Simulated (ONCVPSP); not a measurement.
Logarithmic derivatives: bismuth, ONCV

Bi (Z = 83), optimised norm-conserving Vanderbilt (ONCV), made with ONCVPSP 4.0.1 (PBE, fully relativistic). Core [Xe] 4f14 5d10, reference 6s1.75 6p3.25. Waves: 6s: rc 1.75 bohr, ncon 5, nbas 8, qcut 3.4 1/bohr, 3 projectors, debl 3.9 Ha; 6p: rc 2.65 bohr, ncon 4, nbas 9, qcut 3.5 1/bohr, 2 projectors, debl 3.1 Ha; d scattering state at 0.02 Ha: rc 2.45 bohr, ncon 4, nbas 7, qcut 4 1/bohr, 2 projectors, debl 0.4 Ha. Local part: polynomial inside 1.15 bohr (lpopt 5, dvloc0 6 Ha). Core correction: Teter function, fcfact 3.5, rcfact 1.4.

Open shells are filled in proportion to 2j + 1.

The phase is arctan(r·R′/R) of the radial function R(r), unwrapped; energies in Ha, scanned from -2 to 5 Ha. A pole is an energy at which the radial function vanishes at the test radius. The pseudo phase is shifted by a multiple of π to meet the all-electron one at the reference energy, and phase errors are pseudo minus all-electron; the curves can meet again beyond the range given. Levels narrower than the energy grid can be missing from the lists of poles.

| channel | radius (bohr) | reference energy (Ha) | poles, all-electron | poles, pseudo | unbroken range about the reference energy with phases within 0.05 rad | phase error 1 Ha above the reference energy (rad) |
| --- | --- | --- | --- | --- | --- | --- |
| s | 1.77 | -0.54 | 2.99 | 2.99 | the whole range | -0.000 |
| p3/2 | 2.69 | -0.16 | 0.85 | 0.82, 1.30 | below 1.2 | -0.009 |
| p1/2 | 2.69 | -0.23 | 0.53, 4.59 | 0.52, 2.04, 4.59 | below 1.6 | -0.005 |
| d5/2 | 2.49 | 0.02 | -0.88, 2.68 | -0.84, 2.65, 4.09 | -0.8 to 3.0 | +0.003 |
| d3/2 | 2.49 | 0.02 | -1.00, 2.57 | -0.93, 2.63, 4.21 | -0.8 to 3.3 | +0.002 |

Note: ghosts flagged at negative energy: s at -153.8 eV, d5/2 at -24.4 eV, d3/2 at -26.3 eV; GHOST(+) flagged for p3/2 at 33.6 eV, p1/2 at 54.8 eV, d3/2 at 103.8 eV, s at 165.0 eV, d5/2 at 417.3 eV and 1 more. A true bound ghost makes a file unfit for plane-wave use.

Phases in the p3/2 channel:

```
E (Ha)  all-electron  pseudo
 -1.98         1.307   1.304
 -1.80         1.285   1.282
 -1.62         1.258   1.255
 -1.44         1.222   1.220
 -1.26         1.175   1.171
 -1.08         1.106   1.102
 -0.90         0.998   0.994
 -0.72         0.810   0.805
 -0.54         0.441   0.436
 -0.36        -0.215  -0.217
 -0.18        -0.821  -0.821
  0.00        -1.144  -1.144
  0.18        -1.313  -1.315
  0.36        -1.415  -1.418
  0.54        -1.485  -1.489
  0.72        -1.538  -1.544
  0.90        -1.582  -1.592
  1.08        -1.622  -1.645
  1.26        -1.661  -4.042
  1.44        -1.702  -4.818
  1.62        -1.751  -4.878
  1.80        -1.814  -4.945
  1.98        -1.906  -5.038
  2.16        -2.059  -5.192
  2.34        -2.369  -5.503
  2.52        -3.040  -6.176
  2.70        -3.797  -6.937
  2.88        -4.172  -7.314
  3.06        -4.348  -7.489
  3.24        -4.446  -7.588
  3.42        -4.509  -7.650
  3.60        -4.552  -7.694
  3.78        -4.585  -7.728
  3.96        -4.611  -7.754
  4.14        -4.632  -7.776
  4.32        -4.650  -7.795
  4.50        -4.666  -7.811
  4.68        -4.680  -7.827
  4.86        -4.694  -7.842
```

Timing: the ONCVPSP run behind this needed 5.3 s of wall time on one thread (processor not recorded).
